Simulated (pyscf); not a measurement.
Concerted two-bond exchange: H₃C–O–GaH₂ → HO–CH₂–GaH₂

Gas phase, singlet surface, charge 0. Bonds broken: C1–H4, O2–Ga3. Bonds formed: C1–Ga3, O2–H4. Single points on ωB97X-D3(BJ)/def2-SVP structures (PySCF, gas phase). Correlated levels are frozen-core, on RHF or UHF. ΔMP2 is the change of the MP2 total energy from the triple- to the quadruple-zeta basis.

Transition state (Å):

```xyz
8

C      0.4563    -0.1914     0.4179
O     -0.8382     0.6508     0.5244
Ga    -1.3288    -0.9240     1.5560
H     -0.6080    -0.2984    -0.2291
H      1.1177     0.2190    -0.3565
H      1.0023    -0.2168     1.3750
H     -2.3185    -1.8361     0.7804
H     -0.9560    -0.8287     3.0611
```

One imaginary mode, 1897i cm⁻¹; descent along it reached the two sides named.

```json
[
 {"bond": "C1–H4", "change": "breaks", "reactant side (Å)": "1.108", "saddle": "1.250", "product side": "2.012"},
 {"bond": "O2–Ga3", "change": "breaks", "reactant side (Å)": "1.781", "saddle": "1.945", "product side": "2.284"},
 {"bond": "C1–Ga3", "change": "forms", "reactant side (Å)": "2.9", "saddle": "2.240", "product side": "1.965"},
 {"bond": "O2–H4", "change": "forms", "reactant side (Å)": "2.079", "saddle": "1.234", "product side": "0.964"}
]
```

Electronic energies relative to the reactant's lowest minimum found (eV):

| level | barrier | reaction energy | reverse barrier |
|---|---|---|---|
| ωB97X-D3(BJ)/def2-TZVP | 3.95 | +1.04 | 2.90 |
| PBE/def2-TZVP | 3.56 | +1.06 | 2.50 |
| r²SCAN/def2-TZVP | 3.74 | +1.12 | 2.61 |
| B3LYP-D3(BJ)/def2-TZVP | 3.96 | +1.11 | 2.85 |
| PBE0-D3(BJ)/def2-TZVP | 3.83 | +1.03 | 2.79 |
| M06-2X/def2-TZVP | 3.90 | +1.14 | 2.76 |
| ωB97M-D3(BJ)/def2-TZVP | 3.89 | +1.04 | 2.85 |
| HF/def2-TZVP | 4.83 | +1.16 | 3.67 |
| MP2/def2-QZVPP | 3.79 | +1.06 | 2.73 |
| CCSD/def2-TZVPP | 4.04 | +1.05 | 2.99 |
| CCSD(T)/def2-TZVPP | 3.88 | +1.06 | 2.82 |
| CCSD(T)/def2-TZVPP + ΔMP2(QZVPP) | 3.87 | +1.04 | 2.83 |

With CCSD(T)/def2-TZVPP + ΔMP2(QZVPP) energies and thermal terms (ideal gas, 1 atm, RRHO with modes under 100 cm⁻¹ raised to 100, one conformer, R ln 2 for chiral ones without a mode under 150 cm⁻¹), in eV:

```
T (K)   ΔH‡   ΔG‡     ΔH     ΔG
-----  ----  ----  -----  -----
298    3.71  3.73  +1.02  +0.98
600    3.71  3.75  +1.04  +0.94
900    3.71  3.76  +1.05  +0.88
1200   3.70  3.78  +1.06  +0.83
```

What is counted as broken (Ga–O) persists as a longer contact within the product molecule, 2.284 Å where the descent ends. H₃C–O–GaH₂ lies 0.95 eV over its isomer H₃C–GaH–OH (electronic energy, ωB97M-D3(BJ)/def2-TZVP). HO–CH₂–GaH₂ lies 1.99 eV over its isomer H₃C–GaH–OH (electronic energy, ωB97M-D3(BJ)/def2-TZVP). This is the saddle that the search found; another between the same sides may lie lower. The CCSD(T) − MP2 part came from the unnamed code, without density fitting, on the same reference. The frozen core leaves the outer d or s,p core shells of the metals and heavy elements correlated in the MP2 and CC values, and def2-TZVPP describes them poorly, which can shift differences by a few kcal/mol. Elements up to Kr have no core potential and no relativistic terms here.
